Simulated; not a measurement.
# Nudged elastic band run: BF2H3O

Input:

```yaml
crystal:
  periodic: [false, false, false]
  atoms:
    - { symbol: B, position_ang: [-0.117193, -0.48648, -0.120124] }
    - { symbol: F, position_ang: [-0.012062, -0.768786, 1.186851] }
    - { symbol: O, position_ang: [0.954239, -0.493937, -0.949242] }
    - { symbol: H, position_ang: [1.778033, -0.708677, -0.476818] }
    - { symbol: F, position_ang: [-1.320233, -0.204012, -0.610586] }
    - { symbol: H, position_ang: [0.221761, 2.360539, 0.80183] }
    - { symbol: H, position_ang: [0.213755, 1.874955, 1.39739] }
basis:
  gaussian: { orbitals: def2-SVP }
hamiltonian:
  xc: pbe
  dispersion: d4
neb:
  order_check: false
  images: 9
  f_tol: 0.05
  max_iterations: 60
  final_atoms:
    - { symbol: B, position_ang: [0.08990443, 0.41678125, -0.38537501] }
    - { symbol: F, position_ang: [-0.02172467, 0.04072022, 2.14048344] }
    - { symbol: O, position_ang: [1.30917531, -0.10041704, -0.65292551] }
    - { symbol: H, position_ang: [1.2530599, -1.00631, -1.01366831] }
    - { symbol: F, position_ang: [-1.03944077, -0.22868012, -0.70357138] }
    - { symbol: H, position_ang: [0.03058221, 1.55071448, 0.06345363] }
    - { symbol: H, position_ang: [0.09674359, 0.9007932, 1.78090413] }
  initial_path:
    images:
      - { positions_ang: [[-0.117193, -0.48648, -0.120124], [-0.012062, -0.768786, 1.186851], [0.954239, -0.493937, -0.949242], [1.778033, -0.708677, -0.476818], [-1.320233, -0.204012, -0.610586], [0.221761, 2.360539, 0.80183], [0.213755, 1.874955, 1.39739]] }
      - { positions_ang: [[-0.09411731, -0.39007654, -0.09439475], [-0.00567914, -0.60809259, 1.28506537], [1.00539791, -0.39894042, -0.90181748], [1.72436099, -0.76168616, -0.55116976], [-1.28686221, -0.16757682, -0.61574108], [0.1910674, 2.17216527, 0.73030635], [0.18413235, 1.72780925, 1.37705235]] }
      - { positions_ang: [[-0.07104161, -0.29367307, -0.06866549], [0.00070372, -0.44739918, 1.38327974], [1.05655682, -0.30394384, -0.85439297], [1.67068899, -0.81469531, -0.62552152], [-1.25349141, -0.13114164, -0.62089616], [0.16037381, 1.98379155, 0.6587827], [0.15450969, 1.5806635, 1.3567147]] }
      - { positions_ang: [[-0.04796592, -0.19726961, -0.04293624], [0.00708658, -0.28670577, 1.48149411], [1.10771573, -0.20894725, -0.80696845], [1.61701698, -0.86770447, -0.69987328], [-1.22012062, -0.09470646, -0.62605124], [0.12968021, 1.79541782, 0.58725905], [0.12488704, 1.43351774, 1.33637706]] }
      - { positions_ang: [[-0.02489022, -0.10086614, -0.01720699], [0.01346944, -0.12601237, 1.57970848], [1.15887464, -0.11395067, -0.75954394], [1.56334497, -0.92071363, -0.77422505], [-1.18674983, -0.05827128, -0.63120633], [0.09898661, 1.60704409, 0.5157354], [0.09526438, 1.28637199, 1.31603941]] }
      - { positions_ang: [[-0.00181453, -0.00446268, 0.00852227], [0.0198523, 0.03468104, 1.67792286], [1.21003355, -0.01895409, -0.71211942], [1.50967297, -0.97372279, -0.84857681], [-1.15337904, -0.02183609, -0.63636141], [0.06829302, 1.41867036, 0.44421175], [0.06564173, 1.13922624, 1.29570176]] }
      - { positions_ang: [[0.01652926, 0.07978611, -0.07025719], [0.01153691, 0.03588888, 1.77043497], [1.2298619, -0.03524668, -0.70028064], [1.45835035, -0.98024023, -0.88159511], [-1.13059138, -0.0632049, -0.6498034], [0.06075086, 1.44507919, 0.36806012], [0.0718621, 1.09153963, 1.39274223]] }
      - { positions_ang: [[0.03487305, 0.1640349, -0.14903664], [0.00322151, 0.03709671, 1.86294709], [1.24969026, -0.05153927, -0.68844185], [1.40702774, -0.98675767, -0.91461341], [-1.10780373, -0.1045737, -0.66324539], [0.05320869, 1.47148801, 0.2919085], [0.07808247, 1.04385302, 1.48978271]] }
      - { positions_ang: [[0.05321685, 0.24828368, -0.2278161], [-0.00509388, 0.03830455, 1.95545921], [1.26951861, -0.06783186, -0.67660307], [1.35570513, -0.99327511, -0.94763171], [-1.08501608, -0.14594251, -0.67668739], [0.04566653, 1.49789684, 0.21575688], [0.08430285, 0.99616642, 1.58682318]] }
      - { positions_ang: [[0.07156064, 0.33253247, -0.30659555], [-0.01340928, 0.03951239, 2.04797132], [1.28934696, -0.08412445, -0.66476429], [1.30438251, -0.99979256, -0.98065001], [-1.06222842, -0.18731131, -0.69012938], [0.03812437, 1.52430566, 0.13960525], [0.09052322, 0.94847981, 1.68386365]] }
      - { positions_ang: [[0.08990443, 0.41678125, -0.38537501], [-0.02172467, 0.04072022, 2.14048344], [1.30917531, -0.10041704, -0.65292551], [1.2530599, -1.00631, -1.01366831], [-1.03944077, -0.22868012, -0.70357138], [0.03058221, 1.55071448, 0.06345363], [0.09674359, 0.9007932, 1.78090413]] }
```

Command:

```bash
$ dft run input.yaml --threads 1 --pin off --max-ram 2048MiB --backend cpu --events-out ev --progress --plain --runs-dir out
```

Output, in part (warnings, iteration lines, the closing report on the highest movable image, with atoms numbered from 0):

```
NEB end point (image 0): max|allowed force component| = 1.112e-2 eV/Å (the criterion of neb.relax_end_points is 1.000e-2)
NEB end point (image 10): max|allowed force component| = 1.767e-2 eV/Å (the criterion of neb.relax_end_points is 1.000e-2)
NEB iter   1: max|band force component| = 9.505e0 eV/Å  barrier→ = 3.1577 eV  barrier← = 1.9022 eV  Δτ_max = 0.2000 Å  (270 SCF iters)
NEB iter   2: max|band force component| = 1.943e0 eV/Å  barrier→ = 2.0550 eV  barrier← = 0.7995 eV  Δτ_max = 0.2000 Å  (288 SCF iters)
NEB iter   3: max|band force component| = 1.689e0 eV/Å  barrier→ = 2.1344 eV  barrier← = 0.8789 eV  Δτ_max = 0.1098 Å  (274 SCF iters)
NEB iter   4: max|band force component| = 1.280e0 eV/Å  barrier→ = 2.0627 eV  barrier← = 0.8072 eV  Δτ_max = 0.1091 Å  (247 SCF iters)
NEB iter   5: max|band force component| = 7.619e-1 eV/Å  barrier→ = 2.0008 eV  barrier← = 0.7452 eV  Δτ_max = 0.0985 Å  (245 SCF iters)
NEB iter   6: max|band force component| = 5.996e-1 eV/Å  barrier→ = 1.9774 eV  barrier← = 0.7219 eV  Δτ_max = 0.1389 Å  (245 SCF iters)
NEB iter   7: max|band force component| = 6.734e-1 eV/Å  barrier→ = 1.8604 eV  barrier← = 0.6049 eV  CI = image 7  Δτ_max = 0.1698 Å  (257 SCF iters)
NEB iter   8: max|band force component| = 6.353e-1 eV/Å  barrier→ = 1.9386 eV  barrier← = 0.6831 eV  CI = image 7  Δτ_max = 0.0862 Å  (253 SCF iters)
NEB iter   9: max|band force component| = 6.366e-1 eV/Å  barrier→ = 1.9033 eV  barrier← = 0.6477 eV  CI = image 7  Δτ_max = 0.0434 Å  (238 SCF iters)
NEB iter  10: max|band force component| = 4.816e-1 eV/Å  barrier→ = 1.8959 eV  barrier← = 0.6404 eV  CI = image 7  Δτ_max = 0.0857 Å  (242 SCF iters)
NEB iter  11: max|band force component| = 4.778e-1 eV/Å  barrier→ = 1.8816 eV  barrier← = 0.6260 eV  CI = image 7  Δτ_max = 0.0855 Å  (242 SCF iters)
NEB iter  12: max|band force component| = 4.975e-1 eV/Å  barrier→ = 1.8763 eV  barrier← = 0.6208 eV  CI = image 7  Δτ_max = 0.0853 Å  (241 SCF iters)
NEB iter  13: max|band force component| = 4.415e-1 eV/Å  barrier→ = 1.8750 eV  barrier← = 0.6195 eV  CI = image 7  Δτ_max = 0.0849 Å  (245 SCF iters)
NEB iter  14: max|band force component| = 4.151e-1 eV/Å  barrier→ = 1.8745 eV  barrier← = 0.6190 eV  CI = image 7  Δτ_max = 0.0864 Å  (245 SCF iters)
NEB iter  15: max|band force component| = 4.728e-1 eV/Å  barrier→ = 1.8744 eV  barrier← = 0.6189 eV  CI = image 7  Δτ_max = 0.0849 Å  (240 SCF iters)
NEB iter  16: max|band force component| = 4.343e-1 eV/Å  barrier→ = 1.8743 eV  barrier← = 0.6188 eV  CI = image 7  Δτ_max = 0.0855 Å  (232 SCF iters)
NEB iter  17: max|band force component| = 1.163e0 eV/Å  barrier→ = 1.8743 eV  barrier← = 0.6188 eV  CI = image 7  Δτ_max = 0.0434 Å  (221 SCF iters)
NEB iter  18: max|band force component| = 4.825e-1 eV/Å  barrier→ = 1.8743 eV  barrier← = 0.6188 eV  CI = image 7  Δτ_max = 0.0851 Å  (212 SCF iters)
NEB iter  19: max|band force component| = 2.451e-1 eV/Å  barrier→ = 1.8743 eV  barrier← = 0.6188 eV  CI = image 7  Δτ_max = 0.1722 Å  (206 SCF iters)
NEB iter  20: max|band force component| = 3.234e-1 eV/Å  barrier→ = 1.8743 eV  barrier← = 0.6188 eV  CI = image 7  Δτ_max = 0.0385 Å  (216 SCF iters)
NEB iter  21: max|band force component| = 2.042e-1 eV/Å  barrier→ = 1.8743 eV  barrier← = 0.6188 eV  CI = image 7  Δτ_max = 0.0450 Å  (204 SCF iters)
NEB iter  22: max|band force component| = 4.234e-2 eV/Å  barrier→ = 1.8743 eV  barrier← = 0.6188 eV  CI = image 7  Δτ_max = 0.0000 Å  (434 SCF iters)
Total energy: -8193.27824263 eV, -301.0974218131 hartree
Atom 0 at     0.095940     0.220482     0.027742 Å, force    -0.000466     0.000014    -0.000023 eV/Å
Atom 1 at    -0.012477    -0.023026     1.673015 Å, force     0.000091    -0.000008    -0.000007 eV/Å
Atom 2 at     1.324778    -0.130284    -0.456283 Å, force     0.000066     0.000098     0.000057 eV/Å
Atom 3 at     1.272839    -0.905459    -1.042741 Å, force     0.000174    -0.000139    -0.000010 eV/Å
Atom 4 at    -1.060097    -0.208280    -0.515164 Å, force     0.000015     0.000091    -0.000004 eV/Å
Atom 5 at     0.070868     1.553355     0.299937 Å, force     0.000004    -0.000034     0.000038 eV/Å
Atom 6 at     0.026449     1.066814     1.242795 Å, force     0.000117    -0.000022    -0.000051 eV/Å
Dipole moment:     0.089310     0.050675    -0.131487 e Å
```

The forces met the threshold. The profile has 2 maxima (images 2, 7) with wells between them (image 4): this band takes more than one step, which may be the mechanism or a detour left from its start path. Neighbouring images differ by up to 1.2 eV, so the band resolves the path poorly. A vibrational analysis at the climbing image gives one clearly imaginary mode, 974i cm⁻¹: a first-order saddle point. The orbitals stay closed-shell, which can raise the energy where a bond breaks towards radicals; this wasn't checked here.

Final band (atoms are numbered from 1 in the order of the input):

```csv
image,path coordinate (Å),energy (eV),B1–F2 (Å),H6–H7 (Å),B1–H6 (Å)
0,0.00,0.00,1.34,0.77,3.01
1,0.64,0.01,1.34,0.77,2.82
2,1.28,0.34,1.34,0.77,2.79
3,1.92,0.14,1.33,0.77,2.83
4,2.56,0.00,1.33,0.77,2.97
5,3.20,0.09,1.34,0.77,2.35
6,3.85,0.66,1.37,0.79,1.82
7,4.49,1.87,1.67,1.06,1.36
8,4.81,1.56,1.94,1.33,1.26
9,5.14,1.31,2.27,1.58,1.23
10,5.47,1.26,2.56,1.84,1.22
```

Time of the run: 5 min on 1 thread of Arm Neoverse V1 (shared host), peak memory 0.12 GiB.
